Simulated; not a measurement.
## A basis-limit estimate, worked out

An elementary step of C₂H₇AlF₂, singlet (C₂H₆AlF ([CH3][Al]([CH3])[F]) + HF → CH₃AlF₂ ([CH3][Al]([F])[F]) + CH₄; Al–C, H–F broken or loosened, Al–F, C–H formed or tightened). “Start” and “end” are the PBE0-D4/def2-TZVP structures reached by relaxing down either side of its saddle point, with the molecules still in contact.

Program: an electronic-structure code. Basis: def2-TZVPP and def2-QZVPP. Cores are frozen in the correlated methods.

Energies in eV:

| quantity | end | start |
| --- | --- | --- |
| Hartree–Fock, triple zeta (X = 3) | -14174.68495 | -14172.83477 |
| Hartree–Fock, quadruple zeta (X = 4) | -14175.27749 | -14173.40238 |
| MP2 correlation, X = 3 | -26.13170 | -26.36451 |
| MP2 correlation, X = 4 | -28.28642 | -28.52367 |
| CCSD(T) correlation, X = 3 | -27.92839 | -28.17870 |

Question: Work out the step energy at the basis limit: extrapolate Hartree–Fock as E(X) = E∞ + A exp(−7.88 √X) and the MP2 correlation as E(X) = E∞ + B X^−2.97 (the exponents that Neese and Valeev fitted for def2-TZVPP and QZVPP), then add CCSD(T) − MP2 in triple zeta.

Answer: Each step is linear, so take the differences first (end − start): Hartree–Fock -1.85018 (X = 3) and -1.87511 (X = 4); MP2 correlation 0.23281 and 0.23725; CCSD(T) correlation 0.25031.
Two points give E∞ = E(4) + w [E(4) − E(3)], with w = 1/(exp(7.88 (2 − √3)) − 1) = 0.1377 for Hartree–Fock and w = 1/((4/3)^2.97 − 1) = 0.7407 for the correlation.
Hartree–Fock: -1.87511 + 0.1377 × (-0.02493) = -1.8785 eV.
MP2 correlation: 0.23725 + 0.7407 × 0.00444 = 0.2405 eV.
CCSD(T) − MP2: 0.25031 − 0.23281 = 0.0175 eV.
Sum: -1.8785 + 0.2405 + 0.0175 = -1.6205 eV, or -37.37 kcal/mol. Plain CCSD(T) in triple zeta gives -1.5999 eV, so the larger basis shifts the result by -0.0206 eV.

T1 diagnostic: at most 0.012.

Labels in which every atom is bracketed show which atoms are joined, not bond orders.

For scale, one of the runs: CCSD(T)/def2-TZVPP, 264 basis functions, launched by `dft run in.yaml --threads 8 --pin off --events-out ev --progress --plain --max-ram 19148MiB`. The run took 2 min on 8 CPU threads of an Arm Neoverse V1 (shared host), with 6.7 GiB of host memory at its peak.
